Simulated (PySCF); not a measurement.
# How methods differ on the ionisation energy of Cf(60+)

Cf(60+) [Kr] 4d2 (3F) → Cf(61+) [Kr] 4d1 (2D), as a difference of total energies. Computed with PySCF 2.14 in an even-tempered Gaussian basis (18 s from 9.5 bohr⁻², ratio 2.5; 14 p from 12 bohr⁻², ratio 2.5; 8 d from 12 bohr⁻², ratio 2.5; 4 f from 50 bohr⁻², ratio 2.7; 3 g from 75 bohr⁻², ratio 2.7), with scalar relativity by spin-free X2C-1e. The calculations carry no spin-orbit coupling.

```csv
method,ionisation energy (eV)
UHF,3871.1
BHandHLYP,3872.8
BP86,3873.3
```

Spin-orbit coupling is strong in these open shells (close to jj coupling). The scalar numbers leave it out and a first-order estimate fails, so it can dominate the gap to the real levels.

Breit and QED terms and the two-electron picture change are absent.

For comparison: 3915 ± 10 eV (theoretical estimate listed by NIST; NIST Atomic Spectra Database, ionization energies).
